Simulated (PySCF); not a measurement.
ClHSeZn, SMILES [Zn]([SeH])[Cl]. Atoms are numbered in the order given.

```xyz
4

Zn    -0.0085     0.5357     0.0000
Cl     0.0083     2.6444     0.0000
Se    -0.0389    -1.7427     0.0000
H      1.4342    -1.7736     0.0000
```

The structure is a stationary point at PBE0-D3(BJ)/def2-SVP. One conformer was computed; it need not be the lowest.

Level of theory: r2SCAN/def2-TZVPD (PySCF).

Mulliken values depend strongly on the basis, most of all with diffuse functions as here. ESP charges are fitted to the potential on shells at 1.4 to 2.0 van der Waals radii. Atomic charges (e):

```
atom    IAO  meta-Löwdin  ESP fit  Mulliken
----  -----  -----------  -------  --------
Zn1    1.26          [?]     0.52      0.20
Cl2   -0.71          [?]    -0.33     -0.20
Se3   -0.62          [?]    -0.29     -0.17
H4     0.07          [?]     0.10      0.17
```

Question: Some entries are withheld; supply them. (Estimate from the structure and the level; the computed values follow.)

Answer: 
- Zn1, meta-Löwdin: 1.16
- Cl2, meta-Löwdin: -0.66
- Se3, meta-Löwdin: -0.58
- H4, meta-Löwdin: 0.08
